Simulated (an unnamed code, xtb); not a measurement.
# Ranking isomers of C4H6OSeSi

4 gas-phase structures of C4H6OSeSi, from a drawn sample of its isomers (lower ones may exist). Each was relaxed with GFN2-xTB; where two conformers were screened, the lower at r2SCAN-D4/def2-SVP is listed:

A. `C=C1[SiH2]OC=C[Se]1`, a singlet
B. `[SiH3]Oc1cc[se]c1`, a singlet
C. `[SeH][SiH2]c1ccco1`, a singlet
D. `[SiH3][Se]c1ccoc1`, a singlet

**Question.** Estimate their order in r2SCAN-D4/def2-SVP energy at these geometries, lowest first.

**Answer.** Calculated order at r2SCAN-D4/def2-SVP: C (0.0), B (4.6), D (12.7), A (13.7) kcal/mol. CCSD(T)/def2-SVP + ΔMP2/def2-TZVPP after further relaxation puts B lowest instead.

Energies above the lowest of each column, in kcal/mol; the last columns are at B3LYP-D3(BJ)/def2-SVP geometries:

```csv
structure,GFN2-xTB,HF/STO-3G,r2SCAN-D4/def2-SVP,B3LYP-D3(BJ)/def2-SVP,CCSD(T)/def2-SVP + ΔMP2/def2-TZVPP
C,13.2,0.0,0.0,0.0,2.7
B,0.0,21.3,4.6,3.4,0.0
D,13.2,6.4,12.7,11.8,13.9
A,27.7,26.8,13.7,10.0,6.7
```

CCSD(T)/def2-SVP + ΔMP2/def2-TZVPP puts B lowest; HF/STO-3G picks C, r2SCAN-D4/def2-SVP picks C, B3LYP-D3(BJ)/def2-SVP picks C. CCSD(T)/def2-SVP + ΔMP2/def2-TZVPP orders those it was run on as B (0.0), C (2.7), A (6.7), D (13.9) kcal/mol. Flexible structures stand in one conformer each, not always the lowest. The ΔMP2 step shifts differences by up to 8.5 kcal/mol, which makes them less sure. ΔMP2 is the change of the MP2 energy from the smaller to the larger basis.

Over these structures GFN2-xTB departs from r2SCAN-D4/def2-SVP by 7.8 kcal/mol on average once a common shift is removed. The r2SCAN-D4/def2-SVP energy: about 2.3 s on a shared host (unnamed code).

Hardware for the timed runs behind this: 4 threads of Arm Neoverse V1. The machines were shared, and the unnamed code was a development build.
